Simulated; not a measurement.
Reactions of CH₇SSbSi (`C[SiH2][SbH][SH]`).

Isolated molecules relaxed with PBE0-D4/def2-TZVP; ΔE leaves out vibrations. CCSD(T)/CBS adds triple-zeta CCSD(T) − MP2 to the extrapolated MP2 energy (def2 sets, frozen cores). This one scheme is used for every species. Functionals use def2-TZVPP. B3LYP here is the variant with VWN-RPA as its local correlation; programs differ in this. def2 core potentials past Kr. For Ga, Sb outer-core shells are correlated without core-valence functions, which leaves a few kJ/mol of doubt a bond. Scalar relativity is left out up to krypton. Each species was taken in one conformer, which may not be the lowest.

| reaction | CCSD(T)/CBS(def2) (kJ/mol) |
| --- | --- |
| `C[SiH2][SbH][SH]` + `[F][Ga]([F])[Cl]` → `[F][SbH][SH]` + `C[SiH2][Ga]([F])[Cl]` | 20 |
| `C[SiH2][SbH][SH]` + `BO` → `BO[SiH2]C` + `[SH][SbH2]` | -51 |
| `C[SiH2][SbH][SH]` + `[SH][GaH2]` → `C[SiH2][S][GaH2]` + `[SH][SbH2]` | ? |
| `C[SiH2][SbH][SH]` + `F[SiH](F)[SiH3]` → `C[SiH2][SiH](F)[SiH3]` + `[F][SbH][SH]` | 143 |
| `C[SiH2][SbH][SH]` + `C[SiH2]F` → `C[SiH2][SiH](C)F` + `[SH][SbH2]` | 49 |
| `C[SiH2][SbH][SH]` + `C#CSS` → `C#CSS[SiH2]C` + `[SH][SbH2]` | -27 |
| `C[SiH2][SbH][SH]` + `[NH2][AlH2]` → `C[SiH2][NH][AlH2]` + `[SH][SbH2]` | -19 |
| `C[SiH2][SbH][SH]` + `C1=C[SiH2]1` → `C[SiH2]C1=C[SiH2]1` + `[SH][SbH2]` | ? |

Problem. Fill in the missing values. (Best estimate.)

Solution. The program gave: `C[SiH2][SbH][SH]` + `[SH][GaH2]` → `C[SiH2][S][GaH2]` + `[SH][SbH2]`: -29.1 kJ/mol; `C[SiH2][SbH][SH]` + `C1=C[SiH2]1` → `C[SiH2]C1=C[SiH2]1` + `[SH][SbH2]`: +14.7 kJ/mol.

Largest T1 diagnostic: 0.014, for `[F][SbH][SH]`.

Wall-clock times of runs on species here (4 to 14 atoms): PBE0-D4/def2-TZVPP single point (19 runs), 0.65 to 6.5 s each on 2 to 4 threads, plus one NVIDIA H100 GPU for 2 of the runs; PBE0-D4/def2-TZVP vibrational analysis (15 runs), 13 s to 2.5 min each on 2 to 4 threads, plus one NVIDIA H100 GPU for 2 of the runs. They ran on various AMD EPYC, Arm Neoverse and Intel Xeon processors (where recorded). Some hosts and some GPUs were shared, and the program was a development build.
